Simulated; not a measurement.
Results at the PBE0-D4/def2-TZVP geometry: ideal-gas entropy at 298 K and 1 bar (rigid rotor, harmonic PBE0-D4/def2-TZVP) 315 J/(mol·K); zero-point energy (PBE0-D4/def2-TZVP) 134.0 kJ/mol; LUMO energy (ωB97M-V/def2-TZVPP) 0.36 eV.

Each molecule was computed in one conformer, which needn't be the lowest.

**Question.** Which molecule gave them?
A. `C[SiH](Cl)[SnH3]`
B. `NC1(O)SS1`
C. `F[SiH2][S][AlH2]`
D. `Cl[SiH2]C1=CS1`

**Answer.** B. The others give `Cl[SiH2]C1=CS1`: 354, 104.1, 0.80; `C[SiH](Cl)[SnH3]`: 388, 177.7, 1.39; `F[SiH2][S][AlH2]`: 349, 95.4, -0.05.

Wall times of runs on species here: PBE0-D4/def2-TZVP vibrational analysis (4 runs), 2.2 to 3.8 min each. They ran on 2 to 4 threads of Arm Neoverse V1 or Arm Neoverse V2. Shared hosts; development build.
